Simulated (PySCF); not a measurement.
Species: Zr(1,3-C5H3Me2)Cl3, C₇H₉Cl₃Zr (singlet state).
Structure used (PBE0-D3(BJ)/def2-SVP), in Å, numbered top down from 1:
```
atom  x, y, z in Å
Zr1    0.2361    0.2859   -1.5855
C2     2.0271   -1.6248    0.7301
C3     0.9622   -0.5812    0.6368
C4    -0.4371   -0.8055    0.5376
C5    -1.1130    0.4445    0.4961
C6    -2.5896    0.6545    0.4052
C7    -0.1157    1.4530    0.5662
C8     1.1523    0.8265    0.6493
H9     2.9666   -1.2778    0.2787
H10    2.2262   -1.8703    1.7858
H11    1.7257   -2.5532    0.2244
H12   -0.9175   -1.7823    0.4861
H13   -3.0284    0.7167    1.4143
H14   -2.8285    1.5870   -0.1248
H15   -3.0805   -0.1763   -0.1212
H16   -0.3004    2.5263    0.5345
H17    2.1165    1.3329    0.6894
Cl18   2.4719    0.2794   -2.3477
Cl19  -0.8079    2.1616   -2.5681
Cl20  -0.8034   -1.5827   -2.5879
```

Computed at PBE0/pcSseg-1 (def2-TZVP on Zr) (PySCF, non-relativistic but for the core potentials past Kr), with Q(35Cl) = −0.0817 b: Cl18, 35Cl (I = 3/2): χzz = -12.47 MHz, η = 0.566; Cl19, 35Cl (I = 3/2): χzz = -12.56 MHz, η = 0.542; Cl20, 35Cl (I = 3/2): χzz = -12.74 MHz, η = 0.564.

Problem. Where would the pure quadrupole (NQR) lines of 35Cl at Cl18 fall for the rigid, isolated species?

Solution. From ν = (|χ|/2)√(1 + η²/3): ν = 6.562 MHz (chlorine bonded to Zr). For 37Cl the ratio of quadrupole moments, 0.7881, gives 5.171 MHz.

Problem. Find the zero-field quadrupole resonance frequencies of 35Cl at Cl19.

Solution. From ν = (|χ|/2)√(1 + η²/3): ν = 6.578 MHz (chlorine bonded to Zr). For 37Cl the ratio of quadrupole moments, 0.7881, gives 5.184 MHz.

Problem. Find the zero-field quadrupole resonance frequencies of 35Cl at Cl20.

Solution. From ν = (|χ|/2)√(1 + η²/3): ν = 6.698 MHz (chlorine bonded to Zr). For 37Cl the ratio of quadrupole moments, 0.7881, gives 5.279 MHz.

In a crystal, neighbours and librations shift these lines. Atoms past krypton carry effective core potentials; spin–orbit coupling is left out. The basis is small and wasn't made for field gradients, so the couplings can be 20 % off.

The PBE0/pcSseg-1 Zr:def2-TZVP NMR shielding run behind this (20 atoms in its input) needed 3.6 min (wall time) on one thread of Arm Neoverse N1, with a peak memory of 1.5 GiB. The host was shared with other jobs.
